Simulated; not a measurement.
Ga III, 29 electrons, occupied as [Ne] 3s2 3p5.5 3d10 4s1 4p0.5 (fractional occupations, a model configuration). Method: Dirac Kohn-Sham, BLYP, spin-unpolarised, spherical densities, point nucleus; open shells fill j = l - 1/2 first; computed with a radial shooting solver on a logarithmic mesh with Libxc functionals.

Unscreened Slater integrals over Kohn-Sham orbitals (hartree). Large and small components are both included. Empty in this configuration: 4p3/2.

integral,value
"F0(4p1/2,4p1/2)",0.37447
"F0(4p1/2,4s1/2)",0.40494
"G1(4p1/2,4s1/2)",0.26841
"F0(4p1/2,3d5/2)",0.48327
"G3(4p1/2,3d5/2)",0.035201
"F0(4p1/2,3d3/2)",0.48357
"G1(4p1/2,3d3/2)",0.040598
"F0(4p1/2,4p3/2)",0.37215
"G2(4p1/2,4p3/2)",0.19634
"F0(4s1/2,4s1/2)",0.44602
"F0(4s1/2,3d5/2)",0.56411
"G2(4s1/2,3d5/2)",0.059923
"F0(4s1/2,3d3/2)",0.56454
"G2(4s1/2,3d3/2)",0.059132
"F0(4s1/2,4p3/2)",0.40185
"G1(4s1/2,4p3/2)",0.26415
"F0(3d5/2,3d5/2)",1.1919
"F2(3d5/2,3d5/2)",0.55286
"F4(3d5/2,3d5/2)",0.34422
"F0(3d5/2,3d3/2)",1.1958
"F2(3d5/2,3d3/2)",0.55464
"G2(3d5/2,3d3/2)",0.55390
"G4(3d5/2,3d3/2)",0.34490
"F0(3d5/2,4p3/2)",0.47778
"F2(3d5/2,4p3/2)",0.10070
"G1(3d5/2,4p3/2)",0.039522
"G3(3d5/2,4p3/2)",0.034016
"F0(3d3/2,3d3/2)",1.1997
"F2(3d3/2,3d3/2)",0.55646
"F0(3d3/2,4p3/2)",0.47806
"F2(3d3/2,4p3/2)",0.10005
"G1(3d3/2,4p3/2)",0.038951
"G3(3d3/2,4p3/2)",0.033608
"F0(4p3/2,4p3/2)",0.36988
"F2(4p3/2,4p3/2)",0.19530

Run time: the run behind this took 0.15 s (wall time) on one thread (processor not recorded).
